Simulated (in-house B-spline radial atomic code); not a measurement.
# Removing one electron from U LXI (U60+)

Closed shell [Ar] 3d10 4s2 (4p1/2)2. Computed with a B-spline radial code for spherical atoms: Koopmans values of Dirac-Hartree-Fock plus a diagonal self-energy, in second order or with its direct term screened (direct RPA, with the hole-particle interaction, or full time-dependent Hartree-Fock), linearised in energy; no-pair Dirac-Coulomb Hamiltonian, finite nucleus. Shifts add to the Koopmans value (the ΔSCF shift is orbital relaxation alone); the final value takes TDHF screening with Breit and QED.

The shells are closed in jj coupling only; the real ground state mixes other jj configurations.

Command:
```bash
python run_mb.py task.json out
```
Settings (nuclear radius in fm, box in bohr, cutoff in hartree; a minus after a letter marks j = l - 1/2):
```
basis_form          2
Z                   92
core_configuration  [Ar] 3d10 4s2 4p-2
rms_radius          5.8571
mass_number         238
speed_of_light      137.036
box_radius          2.238
lmax                7
intervals           55
virtual_cutoff      33856.0
```

Run time, properties included: 22 s on 1 thread of Intel(R) Xeon(R) 6975P-C (shared host).

Energies in eV:

```tsv
subshell	Koopmans	ΔSCF shift	second order	direct RPA	hole-particle	TDHF	Breit + QED	final
4p1/2	4221.69	-0.524	?	?	?	?	?	?
4s1/2	4370.22	-0.483	1.096	1.221	1.010	1.029	-8.163	4363.08
```

(1) What does the self-energy do to 4p1/2?

Results:

(1) It shifts the removal energy by 1.735 eV in second order, 1.642 with direct RPA, 1.675 with the hole-particle term and 1.713 with TDHF screening (quasi-particle weight 0.998); Breit and QED add -7.767 eV. The final value is 4215.64 eV, against 4214 ± 10 eV (NIST, tabulated theory).
